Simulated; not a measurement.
The numbers below are computed, except where a source is named.
Species: neutral meitnerium. Configuration: [Hg] 5f14 6p5 6d7 7s2 7p1 (a chosen configuration; the ground configuration is not known). Code: a radial shooting solver on a logarithmic mesh with Libxc functionals. Model: scalar-relativistic Kohn-Sham, SCAN, spin-polarised, spherical densities, finite nucleus; open shells are filled with parallel spins first (spin-orbit coupling, left out, can overturn this in heavy ions); meta-GGA in the generalised Kohn-Sham scheme; Fermi nuclear charge, rms radius 6.02 fm (estimated from 0.836 A^(1/3) + 0.57 fm).

Local quantities along the radius. ELF = 1/(1 + alpha^2) is the electron localisation function; alpha = (tau - tau_W)/tau_unif compares the Pauli kinetic energy density with that of the uniform gas (summed over spins); s = |grad rho|/(2 (3 pi^2)^(1/3) rho^(4/3)) is the reduced gradient; 4 pi r^2 rho is in e/bohr; -r V(r) is the screened charge that the Kohn-Sham potential of spin up presents (atomic units). tau is taken from the large components.

r (bohr)	ELF	alpha	s	4 pi r^2 rho	-r V(r)
0.0007524	1.000	0.01484	1.087	42.76	108.4
0.001045	1.000	0.01896	0.9432	60.20	108.2
0.00145	0.999	0.02543	0.8386	82.31	107.8
0.001997	0.999	0.03602	0.7707	107.7	107.3
0.002772	0.997	0.05588	0.7339	134.9	106.7
0.003848	0.991	0.09648	0.7291	157.9	105.8
0.005342	0.965	0.1898	0.7531	169.3	104.6
0.007356	0.853	0.4146	0.7863	164.5	103.2
0.01021	0.537	0.9282	0.7520	149.0	100.7
0.01418	0.335	1.410	0.5292	144.3	98.38
0.01968	0.487	1.026	0.3033	172.9	94.92
0.02732	0.729	0.6097	0.3202	217.5	90.91
0.03762	0.698	0.6580	0.4456	219.9	85.87
0.05222	0.387	1.259	0.4262	182.7	79.56
0.0725	0.481	1.039	0.1966	197.9	71.90
0.1006	0.696	0.6608	0.3131	222.4	63.85
0.1386	0.399	1.226	0.4019	164.0	54.86
0.1924	0.516	0.9676	0.1584	163.7	44.83
0.2671	0.686	0.6764	0.3855	151.7	35.77
0.3708	0.296	1.540	0.4429	75.14	26.82
0.5106	0.603	0.8106	0.2200	70.17	19.57
0.7088	0.561	0.8845	0.4418	51.08	12.45
0.9839	0.439	1.131	0.5088	26.00	7.829
1.366	0.490	1.020	0.5886	13.48	4.819
1.881	0.438	1.133	0.7114	6.510	2.809
2.611	0.434	1.142	0.9368	2.821	1.702
3.625	0.366	1.317	1.454	0.9482	1.210
5.032	0.203	1.984	2.413	0.2301	0.5826
6.929	0.078	3.430	4.437	0.04311	0.3366
9.619	0.009	10.39	11.33	0.004281	0.1926
13.35	0.000	73.71	41.53	0.0001535	0.06054

On this mesh the ELF has minima near r = 0.014, 0.061, 0.16, 0.37, 0.98 bohr, which separate the shells, and maxima near 0.032 (0.75), 0.10 (0.70), 0.27 (0.69), 0.60 (0.65), 1.4 (0.49).

Time and hardware: the calculation behind this took 0.5 s (wall time) on one thread (processor not recorded).
